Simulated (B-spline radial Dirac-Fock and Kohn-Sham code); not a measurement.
# Electron momentum distribution of Fm³⁺: Compton profiles

System: Fm³⁺, [Rn] 5f9 7s2 (an excited configuration).

The run's input, task.json:

```json
{"items": [{
  "Z": 100,
  "q": 3,
  "cfg": [[1, 0, 2], [2, 0, 2], [2, 1, 6], [3, 0, 2], [3, 1, 6], [3, 2, 10], [4, 0, 2], [4, 1, 6], [4, 2, 10], [4, 3, 14], [5, 0, 2], [5, 1, 6], [5, 2, 10], [5, 3, 9], [6, 0, 2], [6, 1, 6], [7, 0, 2]],
  "A": 257,
  "rrms": 5.8852,
  "do": ["scatter"],
  "s": [0.0, 0.05, 0.1, 0.15, 0.2, 0.25, 0.3, 0.35, 0.4, 0.45, 0.5, 0.6, 0.7, 0.8, 0.9, 1.0, 1.1, 1.2, 1.4, 1.6, 1.8, 2.0, 2.5, 3.0, 3.5, 4.0, 5.0, 6.0],
  "pz": [0, 0.1, 0.2, 0.3, 0.4, 0.5, 0.6, 0.8, 1.0, 1.2, 1.4, 1.6, 1.8, 2.0, 2.5, 3.0, 4.0, 5.0, 7.0, 10.0, 15.0, 20.0, 30.0, 40.0, 60.0, 100.0],
  "hv_scatter": [1000, 2000, 5000, 8047.8, 10000, 17479.3, 500000, 1000000]
}]}
```

Run with: `python xray_run.py task.json out`

The computed values come from an atomic code on a B-spline grid: the impulse approximation on Dirac-Fock densities. pz is in atomic units of momentum; subshell profiles are per electron, for a selection of subshells; open shells are spread over both j values by their weights.

```tsv
pz	J total	J 2p3/2	J 3d3/2	J 5f5/2	J 7s1/2
0	11.06	0.0138	0.0218	0.129	1.06
0.1	10.93	0.0138	0.0218	0.129	1.01
0.2	10.60	0.0138	0.0218	0.129	0.856
0.3	10.14	0.0138	0.0218	0.129	0.655
0.4	9.652	0.0138	0.0218	0.129	0.453
0.5	9.208	0.0138	0.0218	0.129	0.290
0.6	8.839	0.0138	0.0218	0.129	0.179
0.8	8.284	0.0138	0.0218	0.129	0.0927
1	7.807	0.0138	0.0218	0.129	0.0854
1.2	7.311	0.0138	0.0218	0.129	0.0789
1.4	6.819	0.0138	0.0218	0.127	0.0597
1.6	6.381	0.0138	0.0218	0.125	0.0380
1.8	6.015	0.0138	0.0218	0.122	0.0219
2	5.713	0.0138	0.0218	0.118	0.0128
2.5	5.094	0.0138	0.0218	0.102	0.00755
3	4.499	0.0138	0.0218	0.0834	0.00716
4	3.362	0.0138	0.0218	0.0472	0.00305
5	2.581	0.0138	0.0218	0.0229	0.00104
7	1.848	0.0138	0.0217	0.00451	0.000771
10	1.213	0.0136	0.0209	0.00195	0.000168
15	0.6149	0.0129	0.0173	0.00129	9.22e-05
20	0.3552	0.0116	0.0121	0.000478	2.49e-05
30	0.1460	0.00791	0.00424	5.18e-05	9.98e-06
40	0.07158	0.00462	0.00128	6.57e-06	4.63e-06
60	0.02395	0.00131	0.000131	< 1e-6	< 1e-6
100	0.005966	0.000121	3.96e-06	< 1e-6	< 1e-6
```

J(0) = 11.06. The 7s1/2 subshell gives the largest part, 19 %.

Mean momentum ⟨p⟩ by subshell (a.u.): 1s1/2 132, 2s1/2 46.8, 2p1/2 60.3, 2p3/2 45.6, 3s1/2 22.8, 3p1/2 27.1, 3p3/2 22.7, 3d3/2 27.3, 3d5/2 26.0, 4s1/2 12.3, 4p1/2 13.8, 4p3/2 12.1, 4d3/2 13.6, 4d5/2 13.1, 4f5/2 14.5, 4f7/2 14.3, 5s1/2 6.36, 5p1/2 6.86, 5p3/2 6.01, 5d3/2 6.20, 5d5/2 5.96, 5f5/2 5.20, 5f7/2 5.08, 6s1/2 2.83, 6p1/2 2.90, 6p3/2 2.41, 7s1/2 1.10.
